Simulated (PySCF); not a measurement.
Someone meant to run HF/3-21G in PySCF on C4H9O2, doublet, geometry from GFN2-xTB.

The PySCF input:
```python
from pyscf import gto, scf

mol = gto.Mole()
mol.atom = '''
C     2.44429592   -1.02503628   -0.30093565
O     1.31720491   -0.30874313   -0.56583977
C     0.46397681   -0.08288066    0.52738845
C    -0.78368637    0.65746024    0.03894765
C    -1.61108653   -0.22008434   -0.89623149
O    -1,50290815    1.02973766    1.19642637
H     2.49044820   -1.62960395    0.58697247
H     3.00838206   -1.27513126   -1.17673703
H     0.96317964    0.52974000    1.29056499
H     0.16839632   -1.03268951    0.99436903
H    -0.45232858    1.55679033   -0.50523325
H    -1.98942224   -1.08474277   -0.35488689
H    -2.45322875    0.33792816   -1.30164553
H    -0.98643999   -0.55931603   -1.71727797
H    -2.34435957    1.41231493    0.92416785
'''
mol.basis = '3-21g'
mol.charge = 0
mol.spin = 1
mol.verbose = 4
mol.build()

mf = scf.UHF(mol)
mf.kernel()
```

It wrote (shortened):

```
PySCF version 2.14.0

[INPUT] verbose = 4
[INPUT] num. atoms = 15
[INPUT] num. electrons = 49
[INPUT] charge = 0
[INPUT] spin (= nelec alpha-beta = 2S) = 1
[INPUT] symmetry False subgroup None
[INPUT] Mole.unit = angstrom
[INPUT] Symbol           X                Y                Z      unit          X                Y                Z       unit  Magmom
[INPUT]  1 C      2.444295920000  -1.025036280000  -0.300935650000 AA    4.619049856192  -1.937037836943  -0.568685959618 Bohr   0.0
[INPUT]  2 O      1.317204910000  -0.308743130000  -0.565839770000 AA    2.489156529832  -0.583439958541  -1.069282195687 Bohr   0.0
[INPUT]  3 C      0.463976810000  -0.082880660000   0.527388450000 AA    0.876789099049  -0.156621748423   0.996619731759 Bohr   0.0
[INPUT]  4 C     -0.783686370000   0.657460240000   0.038947650000 AA   -1.480952606855   1.242419791391   0.073600391695 Bohr   0.0
[INPUT]  5 C     -1.611086530000  -0.220084340000  -0.896231490000 AA   -3.044512304676  -0.415899126906  -1.693632060311 Bohr   0.0
[INPUT]  6 O     -1.000000000000 50290815.000000000000   1.029737660000 AA   -1.889726124565 95035866.931168481708   1.945922157550 Bohr   0.0
[INPUT]  7 H      2.490448200000  -1.629603950000   0.586972470000 AA    4.706265025416  -3.079505157009   1.109217210959 Bohr   0.0
[INPUT]  8 H      3.008382060000  -1.275131260000  -1.176737030000 AA    5.685018171455  -2.409648854272  -2.223710707334 Bohr   0.0
[INPUT]  9 H      0.963179640000   0.529740000000   1.290564990000 AA    1.820145728357   1.001063517227   2.438814377052 Bohr   0.0
[INPUT] 10 H      0.168396320000  -1.032689510000   0.994369030000 AA    0.318222925185  -1.951500345611   1.879085133449 Bohr   0.0
[INPUT] 11 H     -0.452328580000   1.556790330000  -0.505233250000 AA   -0.854777134513   2.941907357071  -0.954752471524 Bohr   0.0
[INPUT] 12 H     -1.989422240000  -1.084742770000  -0.354886890000 AA   -3.759463179719  -2.049866750902  -0.670639027299 Bohr   0.0
[INPUT] 13 H     -2.453228750000   0.337928160000  -1.301645530000 AA   -4.635930458409   0.638591672178  -2.459753562964 Bohr   0.0
[INPUT] 14 H     -0.986439990000  -0.559316030000  -1.717277970000 AA   -1.864101419419  -1.056954113779  -3.245185043049 Bohr   0.0
[INPUT] 15 H     -2.344359570000   1.412314930000   0.924167850000 AA   -4.430197524803   2.668888419334   1.746424129628 Bohr   0.0

nuclear repulsion = 181.243688450173
number of shells = 48
number of NR pGTOs = 117
number of NR cGTOs = 72
basis = 3-21g
ecp = {}

******** <class 'pyscf.scf.uhf.UHF'> ********
method = UHF
initial guess = minao
damping factor = 0
level_shift factor = 0
DIIS = <class 'pyscf.scf.diis.CDIIS'>
diis_start_cycle = 1
diis_space = 8
diis_damp = 0
SCF conv_tol = 1e-09
SCF conv_tol_grad = None
SCF max_cycles = 50
direct_scf = True
direct_scf_tol = 1e-13
number electrons alpha = 25  beta = 24
Set gradient conv threshold to 3.16228e-05
init E= -304.342802986294

cycle= 1 E= -302.574082817564  delta_E= 1.77  |g|= 0.99  |ddm|= 2.29
cycle= 2 E= -283.472600849828  delta_E= 19.1  |g|= 1.55  |ddm|= 9.86
cycle= 3 E= -302.26923358129  delta_E= -18.8  |g|= 1.46  |ddm|= 9.87
cycle= 4 E= -302.420773575292  delta_E= -0.152  |g|= 1.29  |ddm|= 0.211

cycle= 5 E= -299.271016746924  delta_E= 3.15  |g|= 1.18  |ddm|= 2.85
cycle= 6 E= -304.016799872771  delta_E= -4.75  |g|= 0.334  |ddm|= 2.66
cycle= 7 E= -304.041613845255  delta_E= -0.0248  |g|= 0.305  |ddm|= 0.277

cycle= 8 E= -304.400007315487  delta_E= -0.358  |g|= 0.355  |ddm|= 1.16
cycle= 9 E= -304.430079338904  delta_E= -0.0301  |g|= 0.272  |ddm|= 0.14
cycle= 10 E= -304.458878059497  delta_E= -0.0288  |g|= 0.168  |ddm|= 0.185
cycle= 11 E= -304.475779338496  delta_E= -0.0169  |g|= 0.0679  |ddm|= 0.179
cycle= 12 E= -304.481347085503  delta_E= -0.00557  |g|= 0.0454  |ddm|= 0.0932
cycle= 13 E= -304.485437589849  delta_E= -0.00409  |g|= 0.0405  |ddm|= 0.0814
cycle= 14 E= -304.49281197936  delta_E= -0.00737  |g|= 0.0164  |ddm|= 0.304
cycle= 15 E= -304.492882266515  delta_E= -7.03e-05  |g|= 0.0073  |ddm|= 0.0749
cycle= 16 E= -304.493104999385  delta_E= -0.000223  |g|= 0.00185  |ddm|= 0.036
cycle= 17 E= -304.493115824033  delta_E= -1.08e-05  |g|= 0.00073  |ddm|= 0.0115
cycle= 18 E= -304.493117029198  delta_E= -1.21e-06  |g|= 0.000352  |ddm|= 0.00302
cycle= 19 E= -304.493117229781  delta_E= -2.01e-07  |g|= 0.000193  |ddm|= 0.00213
cycle= 20 E= -304.49311734855  delta_E= -1.19e-07  |g|= 5.61e-05  |ddm|= 0.00108
cycle= 21 E= -304.493117354254  delta_E= -5.7e-09  |g|= 2.31e-05  |ddm|= 0.000199
cycle= 22 E= -304.49311735529  delta_E= -1.04e-09  |g|= 1.06e-05  |ddm|= 7.46e-05
cycle= 23 E= -304.493117355459  delta_E= -1.69e-10  |g|= 5.12e-06  |ddm|= 2.88e-05
Extra cycle  E= -304.493117355485  delta_E= -2.65e-11  |g|= 3.29e-06  |ddm|= 7.61e-06
converged SCF energy = -304.493117355485  <S^2> = 2.4443022  2S+1 = 3.2828659
```

Problem. Diagnose this run.

Solution. A coordinate of atom 6 has a decimal comma. The run ends without an error, but with the wrong result: -304.49312 Eh against -304.66513 Eh for the correct input (107.9 kcal/mol). Signs: nuclear repulsion 181.24 Eh in place of 251.00 Eh; <S^2> 2.44 in place of 0.76. Mend: use a decimal point.
```diff
 mol.atom = '''
-C     2.44429592   -1.02503628   -0.30093565
-O     1.31720491   -0.30874313   -0.56583977
-C     0.46397681   -0.08288066    0.52738845
-C    -0.78368637    0.65746024    0.03894765
-C    -1.61108653   -0.22008434   -0.89623149
-O    -1,50290815    1.02973766    1.19642637
-H     2.49044820   -1.62960395    0.58697247
-H     3.00838206   -1.27513126   -1.17673703
-H     0.96317964    0.52974000    1.29056499
-H     0.16839632   -1.03268951    0.99436903
-H    -0.45232858    1.55679033   -0.50523325
-H    -1.98942224   -1.08474277   -0.35488689
-H    -2.45322875    0.33792816   -1.30164553
-H    -0.98643999   -0.55931603   -1.71727797
-H    -2.34435957    1.41231493    0.92416785
+    C     2.444296   -1.025036   -0.300936
+    O     1.317205   -0.308743   -0.565840
+    C     0.463977   -0.082881    0.527388
+    C    -0.783686    0.657460    0.038948
+    C    -1.611087   -0.220084   -0.896231
+    O    -1.502908    1.029738    1.196426
+    H     2.490448   -1.629604    0.586972
+    H     3.008382   -1.275131   -1.176737
+    H     0.963180    0.529740    1.290565
+    H     0.168396   -1.032690    0.994369
+    H    -0.452329    1.556790   -0.505233
+    H    -1.989422   -1.084743   -0.354887
+    H    -2.453229    0.337928   -1.301646
+    H    -0.986440   -0.559316   -1.717278
+    H    -2.344360    1.412315    0.924168
 '''
```
